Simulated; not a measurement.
Consider the ligand exchange at a B–S bond: `CB(N)S` + NH₃ → `CB(N)N` + H₂S.

Calculated with an electronic-structure code (gas phase, PBE0-D4/def2-TZVP geometries, no zero-point term in ΔE). CBS: MP2 limit from def2 TZ/QZ plus the TZ coupled-cluster correction, frozen cores. This one scheme is used for every species. Each species was taken in one conformer, which may not be the lowest.

`CB(N)S`:

Cartesian coordinates in Å:
```
C 0.169 1.360 -0.281
B 0.012 -0.125 0.210
N -0.284 -1.162 -0.677
S 0.235 -0.429 2.000
H -0.541 2.020 0.226
H 0.013 1.466 -1.358
H 1.167 1.746 -0.050
H -0.393 -2.125 -0.413
H -0.408 -0.995 -1.661
H 0.031 -1.756 2.004
```

NH₃:

```xyz
4

N    -0.056   -0.068   -0.268
H     0.935    0.072   -0.115
H    -0.523    0.787    0.009
H    -0.356   -0.791    0.374
```

`CB(N)N`:

Cartesian coordinates in Å:
```
C -0.762 -0.686 -0.917
B 0.120 0.088 0.144
N -0.430 0.425 1.404
N 1.446 0.461 -0.183
H -0.163 -1.311 -1.585
H -1.512 -1.330 -0.449
H -1.305 0.026 -1.549
H 0.056 0.943 2.114
H -1.365 0.171 1.662
H 1.861 0.233 -1.067
H 2.054 0.981 0.424
```

H₂S:

Z-matrix (Å, degrees):
```
S
H 1 1.341
H 1 1.341 2 92.3
```

| level | ΔE (kcal/mol) |
| --- | --- |
| MP2/def2-SVP | -5.7 |
| HF/def2-TZVPP | -7.8 |

(1) What does CCSD(T)/CBS give? (An estimate is asked.)

Largest T1 diagnostic among the species: 0.011.

Answers

(1) Computed: -4.9 kcal/mol. The listed levels differ from it by -0.8, -2.9 kcal/mol.

In def2-TZVPP, CCSD(T) changes the Hartree–Fock value by +2.7 kcal/mol (the triples alone add +0.7 kcal/mol) and MP2 changes it by +3.5 kcal/mol. The D4 term adds +0.8 kcal/mol with B3LYP and +0.4 kcal/mol with PBE0; it sums over pairs of atoms, weighted by their polarisabilities, and B3LYP, whose exchange is more repulsive, gets the larger term.

B3LYP here is the variant with VWN-RPA as its local correlation; programs differ in this.

CCSD(T)/CBS has its own doubt, a few kJ/mol and more with outer-core shells, so smaller differences from it don't rank the levels.

Wall-clock times of runs on species here (3 to 11 atoms): PBE0-D4/def2-TZVPP single point (4 runs), 0.25 to 2.9 s each on 2 threads; CCSD(T)/def2-SVP single point (4 runs), 0.15 to 3.9 s each on 2 threads; CCSD(T)/def2-TZVPP single point (4 runs), 0.3 to 62 s each on 2 threads, plus one NVIDIA H100 GPU for one of the runs; PBE0-D4/def2-TZVP relaxation (4 runs), 0.6 to 66 s each on 2 threads; PBE0-D4/def2-TZVP vibrational analysis (4 runs), 2.9 s to 2.3 min each on 2 threads. The processor was AMD EPYC 7R13 (where recorded). Some hosts and some GPUs were shared, so the times are rough. The program was a development build.
